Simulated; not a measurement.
Species: Zr+. Configuration: [Kr] 5s(up 0.5, down 0.5) 4d(up 1.5, down 0.5) (fractional occupations, a model configuration). Method: scalar-relativistic Kohn-Sham, SCAN, spin-polarised, spherical densities, finite nucleus; meta-GGA in the generalised Kohn-Sham scheme; Fermi nuclear charge, rms radius 4.2694 fm; computed with a radial shooting solver on a logarithmic mesh with Libxc functionals.

X-ray form factor f0, the Fourier transform of the density (f0(0) = 39):

sin(theta)/lambda (1/angstrom)  f0 (electrons)
0.05                                    38.205
0.1                                     36.237
0.15                                    33.836
0.2                                     31.439
0.25                                    29.183
0.3                                     27.111
0.4                                     23.605
0.5                                     20.883
0.6                                     18.682
0.8                                     14.992
1                                       11.889
1.25                                     9.017
1.5                                      7.244
2                                        5.552

The calculation behind this took 0.22 s on one thread of Arm Neoverse V2. The host was shared, so the time is rough.
